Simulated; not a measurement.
C4H8Br2MnN2⁻, that is Mn(dadMe)Br2 with one electron more. Charge -1, multiplicity 5. Geometry PBE-D4/def2-SVP, that of the neutral sextet; atoms count from 1.

```xyz
17

Mn   -0.185   -0.293   -1.503
N    -1.269    0.421    0.185
C    -2.582    1.026    0.140
C    -0.520    0.520    1.250
C     0.821   -0.040    1.194
N     1.294   -0.380    0.026
C     2.586   -1.017   -0.098
H    -2.605    1.744   -0.707
H    -2.852    1.546    1.084
H    -3.341    0.246   -0.083
H    -0.878    1.012    2.177
H     1.406   -0.173    2.127
H     3.094   -1.161    0.881
H     2.443   -1.999   -0.596
H     3.235   -0.413   -0.766
Br   -0.594    1.489   -3.017
Br   -0.052   -2.526   -2.294
```

The charge -1 quintet is spin-contaminated (final ⟨S²⟩ up to 6.89, 6.00 for a pure state).

(1) Estimate the Mulliken populations from the PBE0/def2-TZVP orbitals of the program.

(2) Where does the spin sit?

(3) And the Mayer bond orders between heavy atoms (over 0.3)?

Answers

(1) 
| atom | charge (e) | spin (α − β) | d electrons |
| --- | --- | --- | --- |
| Mn1 | 0.69 | 4.82 | 5.33 |
| N2 | -0.21 | -0.32 | – |
| C3 | -0.26 | 0.02 | – |
| C4 | -0.08 | -0.16 | – |
| C5 | -0.08 | -0.16 | – |
| N6 | -0.21 | -0.32 | – |
| C7 | -0.26 | 0.02 | – |
| H8 | 0.14 | -0.02 | – |
| H9 | 0.07 | 0.01 | – |
| H10 | 0.10 | -0.01 | – |
| H11 | 0.05 | 0.02 | – |
| H12 | 0.05 | 0.02 | – |
| H13 | 0.07 | 0.01 | – |
| H14 | 0.14 | -0.02 | – |
| H15 | 0.10 | -0.01 | – |
| Br16 | -0.66 | 0.05 | – |
| Br17 | -0.66 | 0.05 | – |
Mulliken values depend strongly on the basis.

(2) Summed by element: Mn 4.82, N -0.64, C -0.27, H 0.00, Br 0.10, of 4 unpaired in all. Largest on single atoms: Mn1 4.82, N6 -0.32, N2 -0.32.

(3) Mn1–N2 0.50 (2.13 Å); Mn1–N6 0.50 (2.13 Å); Mn1–Br16 0.63 (2.37 Å); Mn1–Br17 0.63 (2.37 Å); N2–C3 0.95 (1.45 Å); N2–C4 1.49 (1.31 Å); C4–C5 1.38 (1.45 Å); C5–N6 1.49 (1.31 Å); N6–C7 0.95 (1.45 Å).
